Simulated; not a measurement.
Input (wB97M-V/def2-TZVPD):

Input:
```yaml
crystal:
  periodic: [false, false, false]
  atoms:
    - {symbol: Cu, position_ang: [-0.00000000, -0.00000000, -0.44364752]}
    - {symbol: F, position_ang: [0.00000000, 0.00000000, 1.42953089]}
basis:
  gaussian:
    orbitals: def2-TZVPD
hamiltonian:
  xc: {name: wB97M-V}
total_charge: -1
magnetization: {spin_polarized: true, initial_magnetization: 1}
output: {forces: true}
```

End of the output:

```
integrals: 0.04 GiB planned
735 factors; their error is unknown
integrals: 0.07 GiB planned
131 factors; integrals over basis functions are off by at most 1.2e-4 eV
mean field: 0.50 GiB planned
mean field evaluation 1: about -47342.1649 eV, gradient 9.4e1 eV
mean field evaluation 2: about -47310.3757 eV, gradient 1.8e2 eV
mean field evaluation 4: about -47356.6949 eV, gradient 2.6e0 eV
mean field evaluation 8: about -47356.8813 eV, gradient 4.6e-1 eV
mean field evaluation 16: about -47356.9677 eV, gradient 2.2e-3 eV
mean field -47356.96771087 eV, -1740.3364636687 hartree, gradient 3.3e-5 eV, S^2 0.754530; 0 other end points of the search recorded, 0 dependent functions left out
the calculation of the forces begins
reference -47356.96774458 eV, -1740.3364649076 hartree; 20, 19 occupied and 68, 69 virtual orbitals, 735 factors
Total energy: -47356.96774458 eV, -1740.3364649076 hartree
Atom 0 at    -0.000000    -0.000000    -0.443648 Å, force    -0.000000    -0.000000     0.005001 eV/Å
Atom 1 at     0.000000     0.000000     1.429531 Å, force    -0.000000     0.000000    -0.005001 eV/Å
Dipole moment:     0.000000    -0.000000    -0.097820 e Å
```

The spin state was set by rule; other spins were not relaxed.
